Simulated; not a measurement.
Reactions of `C[O][Ga]([Cl])[Cl]`.

Calculated with an electronic-structure code (gas phase, PBE0-D4/def2-TZVP geometries, no zero-point term in ΔE). CBS: MP2 limit from def2 TZ/QZ plus the TZ coupled-cluster correction, frozen cores. This one scheme is used for every species, atoms too. DFT in def2-TZVPP. No spin–orbit coupling; open shells (•) take unrestricted orbitals. Spin–orbit coupling would lower the free atoms: a little for C, Cl, O; clearly for Ga. Elements past krypton have def2 core potentials. Bonds to Ga, I, Li, Sn are less sure, by a few kJ/mol each and by 10 to 20 or more in all where they break to atoms, as the def2 sets lack core-valence functions. Scalar relativity is left out up to krypton. Each species was taken in one conformer, which may not be the lowest.

```tsv
reaction	MP2/CBS(def2) (kcal/mol)	PBE-D4 (kcal/mol)	r2SCAN-D4 (kcal/mol)	CCSD(T)/CBS(def2) (kcal/mol)
`C[O][Ga]([Cl])[Cl]` → `[CH2]` (triplet) + `[OH][Ga]([Cl])[Cl]`	91.6	92.0	84.9	89.8
`C[O][Ga]([Cl])[Cl]` + `C[Si]C` → `[CH3][Ga]([Cl])[Cl]` + `CO[Si]C`	-24.7	-24.0	-23.8	-23.9
`C[O][Ga]([Cl])[Cl]` + `NBF` → `CNBF` + `[OH][Ga]([Cl])[Cl]`	-6.7	-6.0	-5.7	-6.1
`C[O][Ga]([Cl])[Cl]` + `C#CO[SiH3]` → `[Cl][GaH][Cl]` + `COC#CO[SiH3]`	39.6	31.9	35.2	37.9
`C[O][Ga]([Cl])[Cl]` + HCl → `[Cl][Ga]([Cl])[Cl]` + CH₃OH	-12.9	-13.3	-13.4	-12.7
`C[O][Ga]([Cl])[Cl]` + `[NH2][SnH]([F])[Cl]` → `C[NH][SnH]([F])[Cl]` + `[OH][Ga]([Cl])[Cl]`	-5.2	-3.8	-3.5	-4.4
`C[O][Ga]([Cl])[Cl]` + `[Li-]1[O]C=CC=[O+]1` → `[Cl][Ga-]1([Cl])[O]C=CC=[O+]1` + `[Li][O]C`	10.1	12.0	10.4	10.0
`C[O][Ga]([Cl])[Cl]` + HI → `[Cl][Ga]([Cl])[I]` + CH₃OH	-19.1	-17.9	-17.1	-17.6
`C[O][Ga]([Cl])[Cl]` + `C=C1C=C1O` → `[OH][Ga]([Cl])[Cl]` + `C=C1C=C1OC`	-4.4	-3.5	-4.0	-4.1
`C[O][Ga]([Cl])[Cl]` → C• + 2 Cl• + Ga• + 3 H• + O•	678.3	666.8	660.6	657.8
```

Largest T1 diagnostic: 0.018, for `[Li-]1[O]C=CC=[O+]1`.

Wall-clock times of runs on species here (2 to 12 atoms): PBE-D4/def2-TZVPP single point (23 runs), 0.25 to 4.5 s each on 2 to 4 threads, plus one NVIDIA H100 GPU for one of the runs; PBE0-D4/def2-TZVP vibrational analysis (21 runs), 1.5 s to 3.9 min each on 2 to 4 threads, plus one NVIDIA H100 GPU for one of the runs. They ran on various AMD EPYC, Arm Neoverse and Intel Xeon processors (where recorded). Some hosts and some GPUs were shared, so the times are rough. The program was a development build.
